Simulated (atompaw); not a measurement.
**Pseudopotential generation for neodymium (Nd): PAW (atompaw), LDA (PW92), scalar-relativistic.**

- Element: Nd (Z = 60)
- Generator: atompaw 4.2.0.5
- Type: PAW
- Functional: LDA (PW92)
- Relativity: scalar-relativistic
- Frozen core: [Kr] 4d10
- Valence charge: 14
- Reference configuration: 4f4 5s2 5p6 5d0 6s1.5 6p0.5
- Partial waves: 5s (bound): rc 2.20 bohr; 6s (bound): rc 2.75 bohr; 5p (bound): rc 2.35 bohr; 6p (bound): rc 3.00 bohr; 5d (bound, empty): rc 3.00 bohr; 5d channel at 0.35 Ry: rc 3.00 bohr; 4f (bound): rc 1.10 bohr; 4f channel at 4.45 Ry: rc 1.10 bohr
- Local potential: troulliermartins scheme with l = 4 at 0 Ry, radius 2.14 bohr
- Core correction: smooth core density matched at 2.55 bohr
- Augmentation charge: gaussian compensation charge, radius 2.45 bohr; PAW radius 3.00 bohr; waves and projectors: custom polynom gramschmidtortho

(1) Estimate the cutoffs (Ry, on a coarse ladder) from which the occupation-weighted sum of valence levels, in a spherical-Bessel basis at the reference potential, stays within 10 and 1 mRy of its value at 400 Ry.

(2) Does the potential have ghost states?

(3) Is the overlap operator S = 1 + Σ q|β⟩⟨β| positive definite (Bessel basis up to 400 Ry)?

(4) Which valence shell sets the plane-wave cutoff?

## Answers

(1) 160 Ry and 230 Ry.

(2) No extra level below or beside the all-electron valence levels (s, p, d, f tested).

(3) Yes: its lowest eigenvalue is 0.63 (s channel).

(4) 4f: its level needs 160 Ry to come within 1 mRy, against 15 Ry for 5p.

Time and hardware: the atompaw run behind this took 20 s on one thread (processor not recorded).
